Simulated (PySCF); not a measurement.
Gas-phase XPS of trans-Ti(SMe2)2F4, computed

Species: trans-Ti(SMe2)2F4, C₄H₁₂F₄S₂Ti (singlet state).
Bonds: Ti1–S2, Ti1–S11, Ti1–F20, Ti1–F21, Ti1–F22, Ti1–F23, S2–C3, S2–C4, S11–C12, S11–C13. Hydrogens: H5, H6, H7 on C3; H8, H9, H10 on C4; H14, H15, H16 on C12; H17, H18, H19 on C13.

Method used: PySCF, delta-SCF UKS SCAN, pcX-2 on the ionised atom (unc-x2c-TZVPall on a metal), pcseg-1 elsewhere, spin-free X2C. These are vertical core ionisation energies against the vacuum level, from separate self-consistent calculations with and without the core hole.

Problem. What binding energy does each computed site have?

Solution. 
| atom(s) | bonded to | level | binding energy (eV) | 2p1/2 (eV) | count |
| --- | --- | --- | --- | --- | --- |
| Ti1 | 4 F and 2 S | Ti 2p3/2 | 463.74 | 469.46 | 1 |
| S2/S11 | 2 C and Ti | S 1s | 2477.84 | – | 2 |
| C3/C4/C12/C13 | S and 3 H | C 1s | 291.45 | – | 4 |
| F20/F21/F22/F23 | Ti | F 1s | 689.87 | – | 4 |

Problem. Which photon energy gives electrons from F 1s of F20/F21/F22/F23 a kinetic energy of 20 eV, and what is their de Broglie wavelength?

Solution. hν = 689.87 + 20 = 709.87 eV, recoil neglected; λ = 12.264 Å/√(E/eV) = 2.74 Å.

Problem. Express the binding energy of F 1s of F20/F21/F22/F23 in atomic units and per mole.

Solution. 689.87 eV = 25.3523 Eh = 66562 kJ/mol.

Topologically equivalent atoms share the value of their first member; where this conformer doesn't relate them by symmetry, their own values could differ. Not every level is listed. Spin contamination (⟨S²⟩ against 0.75 for a pure doublet) is marked for Ti 2p3/2 of Ti1 (0.87), which makes this value less certain. Spin–orbit and ligand-field terms were added within each 2p shell after the spin-free SCF. 2p1/2 minus 2p3/2 (ligand field included): Ti 5.72 eV. Satellites of the metal's 2p lines aren't described. Geometry: PBE0-D3(BJ)/def2-SVP; no solvent, vibrations or thermal averaging. Metal 2p energies of this one-determinant scheme are less reliable than its 1s energies.

On an Intel Xeon Platinum 8259CL at 2.50 GHz with 2 threads, on a shared host, this took 4.1 min wall, 9.2 min CPU and 1.7 GiB of memory at its peak.
